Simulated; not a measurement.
Os3+, configuration [Kr] 4d10 4f14 5s1 5p6 5d5 6d1 (not the ground configuration).

Calculated with a radial shooting solver on a logarithmic mesh with Libxc functionals: Dirac Kohn-Sham, SOGGA, spin-unpolarised, spherical densities, point nucleus; open shells fill j = l - 1/2 first.

Energy parts (Ry):
total: -34540.2973
kinetic: 39216.6660
electron-nucleus: -86350.4118
Hartree: 13260.9809
exchange-correlation: -667.5324

Orbitals (lengths in bohr, moments of r in powers of bohr; r(90%) holds 90 % of the orbital's charge):
orbital  occ.  eigenvalue (Ry)  r(90%)
1s1/2       2        -5423.232  0.0323
2s1/2       2        -946.4139   0.116
2p1/2       2        -906.2159   0.102
2p3/2       4        -793.7154   0.113
3s1/2       2        -222.5999   0.284
3p1/2       2        -204.6342   0.276
3p3/2       4        -180.1023   0.297
3d3/2       4        -150.0288   0.270
3d5/2       6        -144.7141   0.276
4s1/2       2        -49.41674   0.620
4p1/2       2        -41.88220   0.634
4p3/2       4        -36.11386   0.682
4d3/2       4        -23.75531   0.722
4d5/2       6        -22.68636   0.738
4f5/2       6         -7.02754   0.894
4f7/2       8         -6.81991   0.907
5s1/2       1         -9.69305    1.42
5p1/2       2         -7.32819    1.56
5p3/2       4         -6.37936    1.69
5d3/2       4         -3.16109    2.24
5d5/2       1         -3.05338    2.30
6d3/2       1         -1.13212    5.67
6d5/2       0         -1.11604    5.75

The highest occupied level is 6d3/2 at -15.403 eV. The density falls to 0.001 e/bohr^3 at r = 4.61 bohr.

Time and hardware: the calculation behind this took 0.14 s on one thread (processor not recorded).
